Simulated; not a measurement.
Basis-set extrapolation for `C=CC(=O)OCCCC` (PBE0-D4/def2-TZVP geometry, frozen core). Multiplicity 1, RHF reference.

```json
{"": "HF", "def2-TZVPP": "-421.952080", "def2-QZVPP": "-421.971031"}
{"": "MP2 correlation", "def2-TZVPP": "-1.632104", "def2-QZVPP": "-1.743259"}
{"": "CCSD(T) correlation", "def2-TZVPP": "-1.765475", "def2-QZVPP": "not run"}
```

Energies in hartree. Use E(X) = E(∞) + A·exp(−7.88·√X) for Hartree–Fock and E(X) = E(∞) + B·X^(−2.97) for correlation, with X = 3 and 4, and add CCSD(T) minus MP2 of the smaller set to the MP2 limit.

Problem. What is the CCSD(T) energy at the basis-set limit?

Solution. HF limit: -421.971031 + (-0.018951) × 0.13774 = -421.97364. MP2 limit: -1.743259 + (-0.111155) × 0.74074 = -1.82560. Higher-order term: -1.765475 − (-1.632104) = -0.13337. Total: -423.93261 hartree, 564.6 kJ/mol below CCSD(T)/def2-TZVPP.

Wall-clock times of runs on this molecule (21 atoms): PBE0-D4/def2-TZVPP single point, 3 s; CCSD(T)/def2-TZVPP single point, 40 s. They ran on one NVIDIA H100 GPU, with 4 threads of AMD EPYC 7R13. The hosts and some GPUs were shared, so the times are rough. The program was a development build.
